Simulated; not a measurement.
Cost and result up the ladder for C₆H₁₆CuN₆S₂ (relaxed from a model of trans-Cu(NCS)2(en)2, whose bonding it doesn't keep) (31 atoms). Total charge 0; doublet. Geometry: PBE-D4/def2-SVP.

Cartesian coordinates in Å:
```
C 2.538 0.443 0.691
C -2.947 -0.377 -0.140
C -0.981 2.665 0.147
C -0.474 2.244 1.523
C 0.337 -2.849 -0.502
C 1.376 -2.166 -1.389
Cu -0.305 -0.092 -0.206
N 2.169 -0.290 1.561
N -2.230 -0.618 -1.078
N -0.279 1.847 -0.859
N -0.635 0.788 1.660
N 0.022 -1.940 0.609
N 0.893 -0.824 -1.767
S 3.020 1.443 -0.538
S -3.842 -0.017 1.185
H 0.745 2.063 -0.901
H -0.691 1.947 -1.795
H -0.829 3.755 -0.013
H -2.069 2.453 0.072
H 0.607 2.480 1.611
H -1.010 2.807 2.318
H -1.607 0.530 1.939
H 0.071 0.388 2.295
H 0.853 -1.724 1.206
H -0.766 -2.269 1.180
H 0.717 -3.835 -0.153
H -0.601 -3.023 -1.070
H 2.319 -2.030 -0.821
H 1.610 -2.800 -2.271
H 0.307 -0.843 -2.611
H 1.680 -0.156 -1.883
```

The program on 2 threads of AMD EPYC 7R13 on a shared host and a share (18 GiB) of an NVIDIA H100 80GB HBM3. Times are rough, and most runs start from the orbitals of an earlier one. PBE0-D4/def2-TZVP serves as the yardstick here, not as an exact answer. Differences are given only for rows in sets of like size (and for xTB, whose basis is part of the method), since another set adds its own error. Binding counts from free atoms at the same level (C triplet, Cu doublet, N quartet, S triplet, H doublet; other spins of the atoms weren't run), without zero-point energy or a counterpoise term.

Correlated methods freeze 31 core orbitals. The rows differ in basis, and correlated rows in double-zeta sets carry the largest basis error. Single mean-field runs in def2-TZVP are fitted with def2-universal-jkfit. In the doublet geometry the species has come apart into loosely held pieces. No other spin state of charge 0 was run.

Run but left out: HF/STO-3G (⟨S²⟩ 1.84, where a pure state has 0.75).

Correlated methods converge slowly with the basis, most of all in double-zeta sets.

| level | functions | wall time | binding energy per atom (eV) | difference from PBE0-D4/def2-TZVP (eV) |
| --- | --- | --- | --- | --- |
| MP2/def2-SVP | 315 | 3.7 s | 3.81 | – |
| PBE0-D4/def2-SVP | 315 | 5.5 s | 4.08 | – |
| HF/def2-TZVP | 587 | 6 s | 2.69 | -1.33 |
| PBE-D4/def2-SVP | 315 | 6.5 s | 4.20 | – |
| PBE0-D4/def2-TZVP | 587 | 7.5 s | 4.01 | 0.00 |
| PBE-D4/def2-TZVP (with forces) | 587 | 7.5 s | 4.13 | 0.12 |
| r2SCAN-D4/def2-TZVP | 587 | 8 s | 4.00 | -0.02 |
